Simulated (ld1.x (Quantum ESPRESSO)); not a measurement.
# Logarithmic derivatives: S (Z = 16), PAW

```json
{"Element": "S (Z = 16)", "Generator": "ld1.x (Quantum ESPRESSO) 7.5", "Type": "PAW", "Functional": "LDA (PZ)", "Relativity": "non-relativistic", "Frozen core": "[Ne]", "Valence charge": "6", "Reference configuration": "3s2 3p3.5 (charge +0.5)", "Partial waves": "3s (bound): rcut 1.05, rcutus 1.30 bohr; 3s channel at -0.9 Ry: rcut 1.05, rcutus 1.30 bohr; 3p (bound): rcut 1.40, rcutus 1.60 bohr; 3p channel at -0.55 Ry: rcut 1.40, rcutus 1.60 bohr; 3d channel at 0.2 Ry: rc 1.30 bohr", "Local potential": "the d channel", "Core correction": "a·sin(br)/r model core, default radius (ld1.x builds one for every PAW set, though the input has nlcc=.false.)", "Augmentation charge": "PSQ, inside the norm-conserving radii"}
```

The phase is arctan(r·u′/u) with u = r·R(r), unwrapped; energies in Ry, scanned from -4 to 5 Ry. A pole is an energy at which the radial function vanishes at the test radius. The pseudo phase is shifted by a multiple of π to meet the all-electron one at the reference energy, and phase errors are pseudo minus all-electron; the curves can meet again beyond the range given. Levels narrower than the energy grid can be missing from the lists of poles.

| channel | radius (bohr) | reference energy (Ry) | poles, all-electron | poles, pseudo | unbroken range about the reference energy with phases within 0.05 rad | phase error 1 Ry above the reference energy (rad) |
| --- | --- | --- | --- | --- | --- | --- |
| s | 1.75 | -1.63 | 1.49 | -2.11, 1.49 | above -2.1 | +0.000 |
| p | 1.75 | -0.87 | 2.62 | 2.61 | the whole range | -0.000 |
| d | 1.75 | 0.20 | 3.56 | 3.59 | the whole range | +0.001 |

Note: ghost state, extra bound levels that the all-electron valence spectrum of the same l lacks: s at -28.6 eV. A true bound ghost makes a file unfit for plane-wave use.

Phases in the s channel:

| E (Ry) | all-electron | pseudo |
| --- | --- | --- |
| -4.00 | 1.065 | 4.206 |
| -3.52 | 0.959 | 4.100 |
| -3.04 | 0.783 | 3.924 |
| -2.56 | 0.458 | 3.598 |
| -2.08 | -0.108 | -0.104 |
| -1.60 | -0.705 | -0.705 |
| -1.12 | -1.067 | -1.067 |
| -0.64 | -1.263 | -1.263 |
| -0.16 | -1.379 | -1.379 |
| 0.32 | -1.456 | -1.456 |
| 0.80 | -1.512 | -1.512 |
| 1.28 | -1.555 | -1.555 |
| 1.76 | -1.590 | -1.590 |
| 2.24 | -1.621 | -1.620 |
| 2.72 | -1.649 | -1.648 |
| 3.20 | -1.676 | -1.674 |
| 3.68 | -1.702 | -1.700 |
| 4.16 | -1.730 | -1.727 |
| 4.64 | -1.760 | -1.756 |

Timing: the calculation behind this took 4.5 s on one thread (processor not recorded).
